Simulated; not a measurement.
Reactions of `CC(=S)[SiH2]O`.

Gas-phase electronic energies from the program, PBE0-D4/def2-TZVP geometries. CCSD(T)/CBS adds triple-zeta CCSD(T) − MP2 to the extrapolated MP2 energy (def2 sets, frozen cores). This one scheme is used for every species. Functionals use def2-TZVPP. Scalar relativity is left out up to krypton. Each species was taken in one conformer, which may not be the lowest.

```json
{"reaction": "`CC(=S)[SiH2]O` + `NBO` → `OBN[SiH2]O` + `CC=S`", "CCSD(T)/CBS(def2) (eV)": "?"}
{"reaction": "`CC(=S)[SiH2]O` + `O[SiH2]O` → `CC(=S)O[SiH2]O` + `O[SiH3]`", "CCSD(T)/CBS(def2) (eV)": "0.51"}
{"reaction": "`CC(=S)[SiH2]O` + `C=C[SiH](O)O` → `C=C[SiH](O)O[SiH2]O` + `CC=S`", "CCSD(T)/CBS(def2) (eV)": "-1.24"}
{"reaction": "`CC(=S)[SiH2]O` → `S[SiH]1CCO1`", "CCSD(T)/CBS(def2) (eV)": "-0.52"}
{"reaction": "`CC(=S)[SiH2]O` → `CC(O)=S` + `[SiH2]`", "CCSD(T)/CBS(def2) (eV)": "3.46"}
{"reaction": "`CC(=S)[SiH2]O` + NH₃ → `NC(=S)[SiH2]O` + CH₄", "CCSD(T)/CBS(def2) (eV)": "-0.48"}
{"reaction": "`CC(=S)[SiH2]O` → `CC=S` + `O[SiH]`", "CCSD(T)/CBS(def2) (eV)": "2.02"}
{"reaction": "`CC(=S)[SiH2]O` + H₂ → `CC([SiH3])=S` + H₂O", "CCSD(T)/CBS(def2) (eV)": "0.84"}
{"reaction": "`CC(=S)[SiH2]O` + `O[CH2][ZnH]` → `CO[CH2][ZnH]` + `O[SiH2]C=S`", "CCSD(T)/CBS(def2) (eV)": "?"}
{"reaction": "`CC(=S)[SiH2]O` → `[SiH3]C1(S)CO1`", "CCSD(T)/CBS(def2) (eV)": "?"}
```

Question: Fill in the missing values. (An estimate is asked.)

Answer: the program gave: `CC(=S)[SiH2]O` + `NBO` → `OBN[SiH2]O` + `CC=S`: -0.48 eV; `CC(=S)[SiH2]O` + `O[CH2][ZnH]` → `CO[CH2][ZnH]` + `O[SiH2]C=S`: +0.55 eV; `CC(=S)[SiH2]O` → `[SiH3]C1(S)CO1`: +2.60 eV.

Largest T1 diagnostic: 0.017, for `CC(O)=S`.

Wall-clock times of runs on species here (2 to 15 atoms): PBE0-D4/def2-TZVPP single point (23 runs), 0.05 to 7 s each on 2 to 4 threads, plus one NVIDIA H100 GPU for 2 of the runs; PBE0-D4/def2-TZVP vibrational analysis (19 runs), 0.15 s to 3.8 min each on 2 to 4 threads. They ran on various AMD EPYC, Arm Neoverse and Intel Xeon processors (where recorded). Some hosts and some GPUs were shared, and the program was a development build.
